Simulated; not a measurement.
Neutral hydrogen, configuration 1s0.5 2s0.5 (fractional occupations, a model configuration). All-electron calculation, scalar-relativistic Kohn-Sham, LDA (Slater exchange, Perdew-Wang correlation), spin-polarised, spherical densities, finite nucleus; open shells are filled with parallel spins first; Gaussian nuclear charge, rms radius 0.8783 fm. Program: a radial shooting solver on a logarithmic mesh with Libxc functionals.

Normalised radial functions P(r) = r R(r), r in bohr:

```
   r/bohr * 2s up (the largest magnitude, 0.393, reaches the edge; | marks zero)
  0.07065                             | *
   0.0891                             |  *
   0.1115                             |   *
   0.1406                             |   *
   0.1759                             |    *
   0.2218                             |     *
   0.2797                             |       *
   0.3499                             |        *
   0.4413                             |         *
   0.5521                             |          *
   0.6963                             |          *
   0.8781                             |          *
    1.099                             |         *
    1.385                             |      *
    1.733                             |  *
    2.186                          *  |
    2.756                   *         |
    3.449            *                |
    4.349      *                      |
    5.441  *                          |
    6.862  *                          |
    8.653       *                     |
    10.83              *              |
    13.65                      *      |
    17.08                          *  |
    21.54                            *|
    27.17                             *
    33.99                             *
    42.86                             *
    53.62                             *
    67.62                             *
```

2s up: eigenvalue -1.379 eV, 1 radial node at r = 1.98 bohr, <r> = 7.07 bohr, 90 % of the charge inside 10.7 bohr.

The calculation behind this took 0.04 s on one thread (processor not recorded).
